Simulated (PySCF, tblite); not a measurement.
Compound: C₇H₁₂OSSi.
Cartesian coordinates in Å at the GFN2-xTB level; atoms count from 1:
```xyz
22
C7H12OSSi angstrom
C     -1.707   -1.134   -2.078
C     -1.878   -0.886   -0.578
C     -0.543   -0.749    0.100
C      0.154    0.398    0.188
S     -0.537    1.832   -0.595
C      0.088    3.173    0.458
Si     1.866    0.478    0.952
C      2.047   -1.326    1.360
C      1.065   -2.195    1.128
O     -0.139   -1.963    0.576
H     -1.192   -0.294   -2.538
H     -2.679   -1.248   -2.552
H     -1.128   -2.038   -2.249
H     -2.407   -1.726   -0.126
H     -2.454    0.029   -0.428
H     -0.393    4.080    0.103
H      1.165    3.259    0.359
H     -0.191    2.983    1.489
H      2.856    0.985   -0.010
H      1.903    1.318    2.162
H      2.955   -1.707    1.797
H      1.140   -3.250    1.373
```

Computed, not measured: PBE0/pcSseg-1 in PySCF (dipole) on a GFN2-xTB geometry, gas phase.

Take the most abundant isotopes and a rigid rotor. The values belong to one conformer with, in the numbering `[CH3:1][CH2:2][C:3]1=[C:4]([S:5][CH3:6])[SiH2:7][CH:8]=[CH:9][O:10]1`, C1–C2–C3–C4 86°, C3–C4–S5–C6 150°.

Question: Give the principal moments of inertia and the rotational constants in GHz.

Answer: Ia = 450.78, Ib = 512.68, Ic = 895.85 u·Å²; 505379 MHz·u·Å²/I gives 1121, 985.7 and 564.1 MHz, that is A = 1.1211, B = 0.9857, C = 0.5641 GHz.

Question: What kind of rotor is it?

Answer: An asymmetric top. Ray's parameter κ = (2B − A − C)/(A − C) = 0.514; −1 is the prolate and +1 the oblate limit.

Question: Is it planar, by Δ = Ic − Ia − Ib?

Answer: Not planar: Δ = Ic − Ia − Ib = -67.62 u·Å². For a rigid frame Δ = −2 Σ m c², so Σ m c² = 33.81 u·Å² lies off the ab plane: 12.49 from hydrogen and 21.32 from heavier atoms. The atom farthest from that plane is 1.64 Å away.

Question: Give the other two planar moments, Paa and Pbb, and the rms extents of the mass along the axes.

Answer: Paa = Σ m a² = (Ib + Ic − Ia)/2 = 478.88 and Pbb = Σ m b² = (Ia + Ic − Ib)/2 = 416.97 u·Å². With the mass M = 172.04 u, the rms extents √(P/M) along a, b and c are 1.67, 1.56, 0.44 Å.

Question: Where do the levels up to J = 5 lie, in cm⁻¹?

Answer: Above 0(0,0):
J = 1: 1(0,1) 0.0517, 1(1,1) 0.0562, 1(1,0) 0.0703
J = 2: 2(0,2) 0.1446, 2(1,2) 0.1455, 2(1,1) 0.1877, 2(2,1) 0.2013, 2(2,0) 0.2118
J = 3: 3(0,3) 0.2741, 3(1,3) 0.2742, 3(1,2) 0.3520, 3(2,2) 0.3564, 3(2,1) 0.3924, 3(3,1) 0.4194, 3(3,0) 0.4261
J = 4: 4(0,4) 0.4409, 4(1,4) 0.4409, 4(1,3) 0.5530, 4(2,3) 0.5538, 4(2,2) 0.6263, 4(3,2) 0.6382, 4(3,1) 0.6668, 4(4,1) 0.7111, 4(4,0) 0.7147
J = 5: 5(0,5) 0.6452, 5(1,5) 0.6452, 5(1,4) 0.7901, 5(2,4) 0.7902, 5(2,3) 0.8999, 5(3,3) 0.9031, 5(3,2) 0.9674, 5(4,2) 0.9916, 5(4,1) 1.0122, 5(5,1) 1.0768, 5(5,0) 1.0786
The levels of one J sum to (2J + 1)J(J + 1)(A + B + C)/3.

Question: Predict some low-J microwave lines.

Answer: The dipole components are |μa| = 0.26 D, |μb| = 0.63 D, |μc| = 0.46 D. The squared components, which scale the intensities, stand as 0.17 : 1.00 : 0.54 (a : b : c). Some lines, for components of 0.1 D or more:

```
type  branch         J(Ka,Kc)   MHz  lower level (cm⁻¹)
   a       Q  2(2,0) ← 2(2,1)   314               0.201
   c       Q  2(2,1) ← 2(1,1)   406               0.188
   a       Q  1(1,0) ← 1(1,1)   422               0.056
   b       Q  1(1,0) ← 1(0,1)   557               0.052
   b       Q  2(2,0) ← 2(1,1)   720               0.188
   a       Q  2(1,1) ← 2(1,2)  1265               0.146
   b       Q  2(1,1) ← 2(0,2)  1293               0.145
   a       R  1(0,1) ← 0(0,0)  1550               0.000
   b       Q  2(2,1) ← 2(1,2)  1671               0.146
   b       R  1(1,1) ← 0(0,0)  1685               0.000
   c       R  1(1,0) ← 0(0,0)  2107               0.000
   b       R  2(0,2) ← 1(1,1)  2650               0.056
   a       R  2(1,2) ← 1(1,1)  2678               0.056
   a       R  2(0,2) ← 1(0,1)  2786               0.052
   b       R  2(1,2) ← 1(0,1)  2814               0.052
   a       R  2(1,1) ← 1(1,0)  3521               0.070
   b       R  2(2,1) ← 1(1,0)  3927               0.070
   c       R  2(1,1) ← 1(0,1)  4078               0.052
   c       R  2(2,0) ← 1(1,0)  4241               0.070
   c       R  2(2,1) ← 1(1,1)  4349               0.056
   b       R  2(2,0) ← 1(1,1)  4663               0.056
```

Question: Estimate the classical rotational partition function at 25 K, 200 K and 500 K.

Answer: Point group C1, symmetry number σ = 1; q = (√π/σ)·√((kT/h)³/(ABC)), k/h = 20836.6 MHz/K: 26700 at 25 K, 604000 at 200 K, 2390000 at 500 K.

Its GFN2-xTB frequencies are all real (lowest 47 cm⁻¹). No vibrational averaging or centrifugal distortion is included, and the geometry carries the error of its method. A rigid rotor knows nothing of internal rotation, which can split or shift real lines.

Wall-clock times with 22 atoms in the input: PBE0/pcSseg-1 NMR shielding in PySCF, 49 s, on one thread of Intel Xeon 6975P-C. Each time covers all that its run computed. The hosts were shared, so the times are rough.
